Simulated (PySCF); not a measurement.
Al2(mu-OMe)2(Cl)4 (C2H6Al2Cl4O2), SMILES C[O][Al]([Cl])[Cl].C[O][Al]([Cl])[Cl] (of the two monomers; the molecule is their bridged dimer), neutral, multiplicity 1.

Coordinates come from a PBE-D3(BJ)/def2-SVP optimisation. The isomer is the one that the SMILES or the coordinates give; other isomers of the formula were not compared. Other conformers were not sampled.

Two levels are set side by side: TDA-PBE/def2-SVP (PySCF) and TDA-PBE0/def2-SVP (PySCF). Vertical, same geometry. The lowest singlet is HOMO→LUMO 100 % with PBE and HOMO→LUMO 94 % with the other functional; states are paired by order. Differences are taken from unrounded values.

| quantity | TDA-PBE0 |
|---|---|
| lowest singlet excitation (eV) | 7.45 |
| lowest triplet excitation (TDA) (eV) | 7.19 |
| first bright state (f over 0.05) (eV) | 7.98 |
| its oscillator strength | 0.15 |

Q: What does TDA-PBE give, and how far is it from TDA-PBE0? (Estimate from the structure and the level; the computed values follow.)

A: 
```json
[
 {"quantity": "lowest singlet excitation (eV)", "TDA-PBE": "6.33", "TDA-PBE minus TDA-PBE0": "-1.13"},
 {"quantity": "lowest triplet excitation (TDA) (eV)", "TDA-PBE": "6.20", "TDA-PBE minus TDA-PBE0": "-1.00"},
 {"quantity": "first bright state (f over 0.05) (eV)", "TDA-PBE": "6.84", "TDA-PBE minus TDA-PBE0": "-1.14"},
 {"quantity": "its oscillator strength", "TDA-PBE": "0.08", "TDA-PBE minus TDA-PBE0": "-0.07"}
]
```

Functionals without exact exchange tend to place singlet excitations lower, as here. Differences between two approximate levels are no errors against the true value.

Rough cost on one machine, each run with all the roots and properties that it gave: TDA-PBE0 against TDA-PBE about 3 times.
